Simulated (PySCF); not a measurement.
# Correlation energy of Ds⁹⁷⁺ (darmstadtium, charge +97)

[Ne] 3s2 3p1, 2P determinant. Computed with PySCF 2.14 in an uncontracted even-tempered set (16 s from 41 bohr⁻², ratio 2.5; 10 p from 54 bohr⁻², ratio 2.5; 4 d from 200 bohr⁻², ratio 2.7; 4 f from 300 bohr⁻², ratio 2.7), with the non-relativistic Hamiltonian (point nucleus). Frozen: 1s2; 11 electrons correlated; the 17 highest virtual orbitals of each spin left out.

MP2 pair energies summed by pair of shells (mhartree):

```json
{"pair": "2p-2p", "energy": "-204.30", "share (%)": "35.3"}
{"pair": "3s-3s", "energy": "-168.05", "share (%)": "29.1"}
{"pair": "2s-2p", "energy": "-57.15", "share (%)": "9.9"}
{"pair": "2p-3s", "energy": "-50.37", "share (%)": "8.7"}
{"pair": "3s-3p", "energy": "-48.69", "share (%)": "8.4"}
{"pair": "2p-3p", "energy": "-24.55", "share (%)": "4.2"}
{"pair": "2s-2s", "energy": "-10.71", "share (%)": "1.9"}
{"pair": "2s-3s", "energy": "-9.11", "share (%)": "1.6"}
{"pair": "2s-3p", "energy": "-5.01", "share (%)": "0.9"}
```

Total MP2 correlation energy: -577.95 mhartree.

At this charge a non-relativistic calculation is a model, useful for the Z dependence of the correlation energy.
